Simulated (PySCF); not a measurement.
Species: C7H13NO.
SMILES with atom numbers: `[CH3:1]/[CH:2]=[CH:3]\[CH2:4][CH2:5][NH:6][C:7]([CH3:8])=[O:9]` (hydrogens: H10, H11, H12 on C1; H13 on C2; H14 on C3; H15, H16 on C4; H17, H18 on C5; H19 on N6; H20, H21, H22 on C8)

The same species was optimised twice, with GFN2-xTB and with PBE0-D3(BJ)/def2-SVP (PySCF), and the same property calculations (PySCF, gas phase) were run on both structures.

| coordinate | GFN2-xTB | PBE0-D3(BJ)/def2-SVP | change |
| --- | --- | --- | --- |
| C2=C3 (Å) | 1.325 | 1.340 | +0.015 |
| N6–C7 (Å) | 1.354 | 1.364 | +0.010 |
| C4–C5 (Å) | 1.538 | 1.533 | -0.005 |
| C7=O9 (Å) | 1.212 | 1.215 | +0.003 |
| C7–C8 (Å) | 1.516 | 1.514 | -0.002 |
| C5–N6 (Å) | 1.443 | 1.441 | -0.002 |
| C1–C2 (Å) | 1.493 | 1.493 | 0.000 |
| C3–C4 (Å) | 1.500 | 1.500 | 0.000 |
| C4–C5–N6 (°) | 112.1 | 113.6 | +1.5 |
| C3–C4–C5 (°) | 111.6 | 113.0 | +1.4 |
| N6–C7–C8 (°) | 113.5 | 114.6 | +1.1 |
| C8–C7–O9 (°) | 123.6 | 122.8 | -0.8 |
| C2–C3–C4 (°) | 126.2 | 126.9 | +0.7 |
| C5–N6–C7 (°) | 122.6 | 122.2 | -0.4 |
| N6–C7–O9 (°) | 122.9 | 122.6 | -0.3 |
| C1–C2–C3 (°) | 127.0 | 127.3 | +0.3 |
| C2–C3–C4–C5 (°) | -90 | -97 | -7 |
| C3–C4–C5–N6 (°) | -67 | -56 | +11 |
| C4–C5–N6–C7 (°) | -106 | -100 | +6 |
| C5–N6–C7–C8 (°) | 177 | 178 | +1 |

Rotational constants: A = 4219, B = 651.2, C = 610.1 MHz (GFN2-xTB) against A = 4090, B = 656.5, C = 613.6 MHz (PBE0-D3(BJ)/def2-SVP). Point groups within 0.08 Å: C1 and C1. Atoms that the bonding makes alike are paired by their places after alignment.

On the GFN2-xTB structure: HOMO (eV) -7.01 [PBE0/pcSseg-1]; LUMO (eV) 0.30 [PBE0/pcSseg-1]; dipole (D) 3.80 [PBE0/pcSseg-1]; GIAO shielding of C1 (ppm) 170.8 [PBE0/pcSseg-1]; GIAO shielding of C2 (ppm) 50.4 [PBE0/pcSseg-1]; GIAO shielding of C3 (ppm) 51.8 [PBE0/pcSseg-1]; GIAO shielding of C4 (ppm) 154.4 [PBE0/pcSseg-1]; GIAO shielding of C5 (ppm) 143.2 [PBE0/pcSseg-1]; GIAO shielding of N6 (ppm) 136.1 [PBE0/pcSseg-1]; GIAO shielding of C7 (ppm) 18.6 [PBE0/pcSseg-1]; GIAO shielding of C8 (ppm) 162.6 [PBE0/pcSseg-1].

**Question.** What do these properties become on the PBE0-D3(BJ)/def2-SVP structure?

**Answer.** 
```
                                    property          level  on GFN2-xTB  on PBE0-D3(BJ)/def2-SVP  change
                                   HOMO (eV)  PBE0/pcSseg-1        -7.01                    -6.99   +0.02
                                   LUMO (eV)  PBE0/pcSseg-1         0.30                     0.28   -0.02
                                  dipole (D)  PBE0/pcSseg-1         3.80                     3.80    0.00
energy, GFN2-xTB geometry as zero (kcal/mol)  PBE0/pcSseg-1          0.0                     -0.9    -0.9
                  GIAO shielding of C1 (ppm)  PBE0/pcSseg-1        170.8                    169.2    -1.6
                  GIAO shielding of C2 (ppm)  PBE0/pcSseg-1         50.4                     47.9    -2.5
                  GIAO shielding of C3 (ppm)  PBE0/pcSseg-1         51.8                     48.3    -3.5
                  GIAO shielding of C4 (ppm)  PBE0/pcSseg-1        154.4                    154.8    +0.4
                  GIAO shielding of C5 (ppm)  PBE0/pcSseg-1        143.2                    143.6    +0.4
                  GIAO shielding of N6 (ppm)  PBE0/pcSseg-1        136.1                    136.5    +0.4
                  GIAO shielding of C7 (ppm)  PBE0/pcSseg-1         18.6                     16.4    -2.2
                  GIAO shielding of C8 (ppm)  PBE0/pcSseg-1        162.6                    161.0    -1.6
```

The heavy atoms differ by 0.148 Å rms after alignment (one structure mirrored). Among bonds between heavy atoms C2=C3 changes most (+0.015 Å). Changes are differences of the printed values. Neither structure is proved a minimum here.

Shape of the structure used: `[CH3:1]/[CH:2]=[CH:3]\[CH2:4][CH2:5][NH:6][C:7]([CH3:8])=[O:9]`: C2–C3–C4–C5 -97°, C3–C4–C5–N6 -56°, C4–C5–N6–C7 -100°, C5–N6–C7–C8 178°.

Wall times with 22 atoms in the input: PBE0/pcSseg-1 NMR shielding (2 runs), 38 to 41 s each; PBE0-D3(BJ)/def2-SVP geometry optimisation, 3.2 min. They ran on one thread (processor not recorded). The times give a sense of scale, and aren't a controlled comparison.
